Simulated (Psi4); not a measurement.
A dimer, ClF ··· C6H6 (SMILES FCl and c1ccccc1); the first 2 atoms form monomer A.

```
14

F      0.8205     0.0000     0.0000
Cl    -0.8205     0.0000     0.0000
C     -0.3750     1.1275    -3.2180
C      0.1543    -0.1560    -3.2922
C     -0.6875    -1.2597    -3.2121
C     -2.0577    -1.0807    -3.0579
C     -2.5870     0.2029    -2.9836
C     -1.7452     1.3065    -3.0637
H      0.2796     1.9873    -3.2803
H      1.2210    -0.2959    -3.4123
H     -0.2759    -2.2591    -3.2699
H     -2.7124    -1.9405    -2.9956
H     -3.6537     0.3428    -2.8636
H     -2.1569     2.3060    -3.0060
```

Task: What interaction energy does SAPT0/jun-cc-pVDZ, frozen core run with Psi4 1.11 give, and which attractive term is the largest?

Result: Total -0.60 kcal/mol: electrostatics -3.53, exchange 7.45, induction -0.83, dispersion -3.69. The most attractive term is dispersion.
